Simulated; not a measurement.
`[SiH3][SiH2][O][SnH3]` + `FC([SiH3])[SiH2]S` → `F[CH]([SiH3])[SnH3]` + `[SiH3][SiH2]O[SiH2]S`  (redistribution)

Gas-phase electronic energies from the program, PBE0-D4/def2-TZVP geometries. CBS: MP2 limit from def2 TZ/QZ plus the TZ coupled-cluster correction, frozen cores. Functionals use def2-TZVPP. def2 core potentials past Kr. For Sn outer-core shells are correlated without core-valence functions, which leaves a few kJ/mol of doubt a bond. Each species was taken in one conformer, which may not be the lowest.

```
             level  ΔE (kJ/mol)  difference from CCSD(T)/CBS
            PBE-D4        -58.8                          3.9
         r2SCAN-D4        -61.4                          1.3
           ωB97M-V        -62.8                         -0.1
            B2PLYP        -60.9                          1.8
     HF/def2-TZVPP        -60.5                          2.2
SCS-MP2/def2-TZVPP        -63.7                         -1.0
   CCSD/def2-TZVPP        -64.7                         -2.0
    MP2/def2-QZVPP        -65.7                         -3.0
     MP2/CBS(def2)        -65.2                         -2.5
    CCSD/CBS(def2)        -63.2                         -0.5
       CCSD(T)/CBS        -62.7                            0
```

Largest T1 diagnostic among the species: 0.014.

The D4 term adds −4.8 kJ/mol with B3LYP and −2.8 kJ/mol with PBE0; it sums over pairs of atoms, weighted by their polarisabilities, and B3LYP, whose exchange is more repulsive, gets the larger term. In def2-TZVPP, CCSD(T) changes the Hartree–Fock value by −3.8 kJ/mol (the triples alone add +0.4 kJ/mol) and MP2 changes it by −6.3 kJ/mol. From PBE to PBE0 (25 % exact exchange), in def2-TZVPP and without D4, ΔE moves by −3.2 kJ/mol.

B3LYP here is the variant with VWN-RPA as its local correlation; programs differ in this.

CCSD(T)/CBS has its own doubt, a few kJ/mol and more with outer-core shells, so smaller differences from it don't rank the levels.

Wall-clock times of runs on species here (11 to 13 atoms): PBE-D4/def2-TZVPP single point (4 runs), 1.9 to 4 s each; r2SCAN-D4/def2-TZVPP single point (4 runs), 3.2 to 8 s each; wB97M-V/def2-TZVPP single point (4 runs), 8.5 to 21 s each; B97M-V/def2-TZVPP single point, 27 s; PBE0-D4/def2-TZVP relaxation (4 runs), 23 to 73 s each; PBE0-D4/def2-TZVP vibrational analysis, 6.5 min. They ran on 4 threads of various Arm Neoverse and Intel Xeon processors (where recorded). Some hosts were shared with other jobs. The program was a development build.
